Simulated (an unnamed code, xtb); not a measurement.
One start, two levels: [GeHF4]−, start shape: pentagonal planar.

```xyz
6

Ge     0.0386     0.0028    -0.0200
F     -0.0553     1.3122    -1.2218
F     -1.5978     0.6991     0.0520
F     -0.8788    -0.8763     1.2264
F      1.1081    -1.2368     0.6784
H      1.3851     0.0992    -0.7150
```
Charge -1, spin multiplicity 1.

With GFN2-xTB (xtb) the first stationary point (minimum) lies 80.0 kcal/mol below the start; the intended bonds are there, in a shape that is distorted trigonal bipyramidal, trans F/F; point group C2v.

Q: What does B3LYP (VWN5)/def2-TZVPD, restricted as run in the unnamed code give from the same start?

A: The same connectivity: the first stationary point (saddle of order 3, 636i, 279i, 188i cm⁻¹; C2v, still pentagonal planar, probably held by the symmetry of the start) lies 24.3 kcal/mol below the start; after following imaginary modes down by a further 99.1 kcal/mol, by way of another saddle (89i cm⁻¹), the intended bonds are there, in a shape that is trigonal bipyramidal, trans F/F; point group C2v.
Bonds (Å): Ge1–F2 1.831, Ge1–F3 1.768, Ge1–F4 1.831, Ge1–F5 1.768, Ge1–H6 1.545; angles (°): F2–Ge1–F3 89.7, F2–Ge1–F4 178.9, F2–Ge1–F5 89.7, F2–Ge1–H6 90.5, F3–Ge1–F4 89.7, F3–Ge1–F5 114.4, F3–Ge1–H6 122.8, F4–Ge1–F5 89.7, F4–Ge1–H6 90.5, F5–Ge1–H6 122.8. GFN2-xTB: The run left the plane of its flat start without a push: numerical noise or an electronic solution of lower symmetry broke it. Bonds are judged by distance (1.2 times the sum of covalent radii, 1.32 for bridging hydrogen, 1.5 where pieces are held stiffly; atoms across a flat four-ring of two O, N, S or halogen bridges, and doubly bridged s-block atoms, are not joined).
